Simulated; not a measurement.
All-electron atom: At III in [Hg] 6p3 (the NIST ground configuration). Method: Dirac Kohn-Sham, PBEsol, spin-unpolarised, spherical densities, finite nucleus; open shells fill j = l - 1/2 first; Fermi nuclear charge, rms radius 5.5391 fm; computed with a radial shooting solver on a logarithmic mesh with Libxc functionals.

Spin-orbit splittings of the eigenvalues, e(l+1/2) - e(l-1/2), with zeta = 2 splitting/(2l+1) and mean radii in bohr:

shell  occ.  splitting (eV)  zeta (eV)  <r> j=l-1/2  <r> j=l+1/2
2p        6            2598       1732      0.05197      0.06126
3p        6           585.7      390.4       0.1560       0.1729
3d       10           123.2      49.29       0.1498       0.1549
4p        6           146.4      97.57       0.3633       0.3984
4d       10           27.30      10.92       0.4001       0.4111
4f       14           6.496      1.856       0.4149       0.4208
5p        6           29.91      19.94       0.8345       0.9203
5d       10           3.939      1.576        1.100        1.136
6p        3               ?          ?        2.187        2.435

Estimate the 6p splitting.

Answer. 3.752 eV (zeta = 2.502 eV).

The run behind this needed 0.23 s of wall time on one thread (processor not recorded).
